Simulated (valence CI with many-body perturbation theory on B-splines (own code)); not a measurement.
Hyperfine factors and g values of Rf41+

Computed by valence CI with perturbative core correlation (CI+MBPT): three valence electrons over a frozen Dirac-Fock core [Kr] 4d10 4f14, a basis of 11 s, 11 p, 10 d, 8 f, 5 g, 2 h functions for each j, with the one-electron correlation potential Σ1, the two-electron term Σ2, the three-electron term Σ3, Breit, model QED; selected CI, second order for the rest, scaled by the run's own slope (own B-spline code, finite nucleus).

The last digits are not significant, and no measured levels were compared; by estimate large intervals hold to a few tenths of a per cent, small ones and those within an open d or f shell to about a per cent. The list stops below the first excitations out of the core. The start configuration was taken from a lighter ion of the sequence.

A/g_I is the dipole constant over the nuclear g factor μ/I (μ in nuclear magnetons, uniformly magnetised nucleus), B/Q the quadrupole constant per barn. Both hold the static response of the core; the bare values leave it out. Large factors of s and p1/2 electrons are usually good to 5 to 10 %; those of open d and f shells near neutrality can be off by tens of per cent, and small factors of p3/2, d and f electrons come from cancelling terms and can be off by a factor of two or in sign, in half-filled shells by more. B is blank for J = 1/2, where it vanishes, and for nearly pure S terms. Energies count from the lowest level.

Levels are named by their leading jj configuration (3d3/2^4 stands for four electrons in 3d with j = 3/2), which in mixed levels can hold well under half, so a name can repeat and another be missing. Letters in brackets count levels of one name in rising energy.

| Level | E (cm⁻¹) | g | A/g_I (MHz) | A/g_I bare | B/Q (MHz/b) | B/Q bare |
| --- | --- | --- | --- | --- | --- | --- |
| (5s^2 5p1/2) J=1/2 | 0 | 0.660 | 1280000 | 1240000 |  |  |
| (5s 5p1/2^2) J=1/2 | 759350 | 2.086 | 3370000 | 3250000 |  |  |
| (5s^2 5p3/2) J=3/2 | 1332300 | 1.330 | 57800 | 53400 | 140000 | 133000 |
| (5s 5p1/2 5p3/2) J=3/2 [a] | 2004500 | 1.635 | 667000 | 640000 | 115000 | 110000 |
| (5s 5p1/2 5p3/2) J=5/2 | 2059400 | 1.342 | 965000 | 929000 | 113000 | 108000 |
| (5s 5p1/2 5p3/2) J=3/2 [b] | 2127200 | 1.015 | 64000 | 59600 | 76300 | 73000 |
| (5s 5p1/2 5p3/2) J=1/2 | 2132700 | 1.286 | -1430000 | -1380000 |  |  |

The run behind this needed 78 s of wall time on one thread of Arm Neoverse V2. The host was shared, so the time is rough.
